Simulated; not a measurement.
Question: All-electron calculation, scalar-relativistic Kohn-Sham, LDA (Slater exchange, Perdew-Wang correlation), spin-polarised, spherical densities, finite nucleus; open shells are filled with parallel spins first (spin-orbit coupling, left out, can overturn this in heavy ions); Fermi nuclear charge, rms radius of each element as measured or else 0.836 A^(1/3) + 0.57 fm. Program: a radial shooting solver on a logarithmic mesh with Libxc functionals. Response by self-consistent Sternheimer equations with the Hartree and adiabatic LDA kernel, the relativistic mass of each level held fixed and spin-orbit coupling left out. For heavy and open-shell atoms this level of theory can miss by tens of per cent. Estimate the static dipole polarisabilities of Sg3+ ([Rn] 5f14 6d3) and Ra ([Rn] 7s2) and the C6 coefficients of the three pairs.

Answer: alpha = 10.72 and 218.4 bohr^3; C6 = 72.62 (Sg3+-Sg3+), 390.0 (Sg3+-Ra), 4159 (Ra-Ra) hartree bohr^6.

Of two timed runs behind this, the shorter took 2.4 s of wall time and the longer 2.6 s, on one thread (processor not recorded).
